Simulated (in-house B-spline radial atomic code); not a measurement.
**B97-1 excitations of Rn⁶⁺**

Method: B97-1. Computed with a B-spline radial code for spherical atoms: linear response of the closed shell [Xe] 4f14 5d10 6s2 with the functional's adiabatic kernel; scalar-relativistic (spin-free one-electron X2C), finite nucleus, no spin-orbit coupling, no double excitations, S, P, D and F terms only; shells from n = 4 respond. Only terms of natural parity with L up to 3 were computed.

Spin-orbit coupling is strong here, so these LS terms don't match observed levels.

Command:
```bash
python run_td.py task.json out
```
Settings (radii: box in bohr, nucleus in fm):
```
Z                        86
electrons                80
configuration            [Xe] 4f14 5d10 6s2
hamiltonian              x2c
method                   b97_1
box_radius               14.35
rms_radius               5.6915
intervals                69
```

Run time, properties included: 6.4 s on 1 thread of Arm Neoverse N1, with other jobs on the host.

The lowest states, in the order of their Tamm-Dancoff energies; the method's threshold (minus the highest occupied level) is 85.94 eV. Labels give the largest channel, * marks a mixed state, and oscillator strengths are full-response dipole values. Semilocal kernels can invert the small singlet-triplet splittings of Rydberg terms. Energies in eV:

```csv
state,full response,Tamm-Dancoff,oscillator strength
6s → 6p 3P,17.613,17.676,-
6s → 6p 1P,?,?,?
6s → 5f 3F,37.00,37.05,-
6s → 5f 1F,37.97,37.99,-
6s → 6d 3D,39.68,39.70,-
6s → 6d 1D,39.97,39.99,-
6s → 7s 3S,43.48,43.49,-
6s → 7s 1S,44.21,44.26,-
5d → 6p 3P,?,?,-
5d → 6p 3F,49.10,49.13,-
5d → 6p 1F,49.63,49.63,-
6s → 7p 3P,50.28,50.29,-
```

(1) Where does 5d → 6p 3P lie?

(2) Where does 6s → 6p 1P lie?

(3) How large is the singlet-triplet splitting of 6s → 6p (P terms) in Tamm-Dancoff?

(4) What polarisabilities and dispersion coefficient does the method give?

## Answers

(1) At 48.74 eV in full response, 48.77 eV in Tamm-Dancoff.

(2) At 20.780 eV in full response, 21.282 eV in Tamm-Dancoff, oscillator strength 1.73.

(3) 3.61 eV, from the unrounded values.

(4) Dipole 4.738 bohr³, quadrupole 7.831 bohr⁵, C6 21.63 hartree·bohr⁶ for two such species.
